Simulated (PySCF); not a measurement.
Compound: C₇H₅BF₂O.
InChI=1S/C7H5BF2O/c9-8(10)7-3-1-6(5-11)2-4-7/h1-5H

Computed with PySCF at wB97X-D/def2-SVPD, non-relativistic, on one gas-phase PBE0-D3(BJ)/def2-SVP geometry that isn't relaxed in the solvent. The solvent is an IEF-PCM continuum (van der Waals radii × 1.2), and excitations are vertical TDDFT with non-equilibrium linear response and a frozen core. The model holds no explicit solvent molecules, cavitation or dispersion.

Gas-phase singlets (H = HOMO, L = LUMO):

| state | E (eV) | λ (nm) | f | leading configuration |
| --- | --- | --- | --- | --- |
| S1 | 3.754 | 330 | 0.000 | H→L 81% |
| S2 | 4.701 | 264 | 0.036 | H-1→L 74% |
| S3 | 5.221 | 237 | 0.372 | H-2→L 77% |
| S4 | 6.509 | 190 | 0.003 | H-3→L 71% |
| S5 | 6.550 | 189 | 0.001 | H-4→L 83% |

Task: Give the list for acetone (ε = 20.49), n² = 1.85.

Result: 
| state | E (eV) | λ (nm) | f | leading configuration | change by rank (eV) |
| --- | --- | --- | --- | --- | --- |
| S1 | 3.884 | 319 | 0.000 | H-2→L 82% | +0.130 |
| S2 | 4.601 | 269 | 0.055 | H→L 88% | -0.100 |
| S3 | 5.100 | 243 | 0.481 | H-1→L 92% | -0.121 |
| S4 | 6.403 | 194 | 0.000 | H-3→L 72% | -0.106 |
| S5 | 6.500 | 191 | 0.004 | H-4→L 62% | -0.050 |

Task: What are the lowest 5 singlets in water (ε = 78.36)?

Result: 
```json
{"state": "S1", "E (eV)": "3.892", "λ (nm)": "319", "f": "0.000", "leading configuration": "H-2→L 82%", "change by rank (eV)": "+0.138"}
{"state": "S2", "E (eV)": "4.599", "λ (nm)": "270", "f": "0.054", "leading configuration": "H→L 88%", "change by rank (eV)": "-0.102"}
{"state": "S3", "E (eV)": "5.104", "λ (nm)": "243", "f": "0.476", "leading configuration": "H-1→L 92%", "change by rank (eV)": "-0.117"}
{"state": "S4", "E (eV)": "6.395", "λ (nm)": "194", "f": "0.000", "leading configuration": "H-3→L 78%", "change by rank (eV)": "-0.114"}
{"state": "S5", "E (eV)": "6.498", "λ (nm)": "191", "f": "0.004", "leading configuration": "H-4→L 68%", "change by rank (eV)": "-0.052"}
```

Task: How do the frontier levels move from gas to water?

Result: 
| orbital | gas (eV) | solvent (eV) | change (eV) |
| --- | --- | --- | --- |
| LUMO+2 | 1.57 | 1.75 | +0.18 |
| LUMO+1 | 0.72 | 1.02 | +0.30 |
| LUMO | -0.98 | -0.81 | +0.17 |
| HOMO | -9.88 | -9.62 | +0.26 |
| HOMO-1 | -9.90 | -9.78 | +0.12 |
| HOMO-2 | -10.01 | -9.87 | +0.14 |
| HOMO-3 | -12.22 | -11.97 | +0.25 |

The HOMO–LUMO gap goes from 8.89 to 8.82 eV. Rows go by rank; for HOMO-3, HOMO-2, HOMO-1 and HOMO the atom shares or the degeneracy differ between the runs, so the row needn't follow one orbital.

Conformer computed: `[O:1]=[CH:2][c:3]1[cH:4][cH:5][c:6]([B:7]([F:8])[F:9])[cH:10][cH:11]1`: O1–C2–C3–C4 0°, C5–C6–B7–F8 0°.

Cost: 3 timed runs behind this (TDDFT wB97X-D/def2-SVPD; inputs of 16 atoms) needed 89 s to 1.9 min of wall time each, on one thread (processor not recorded).
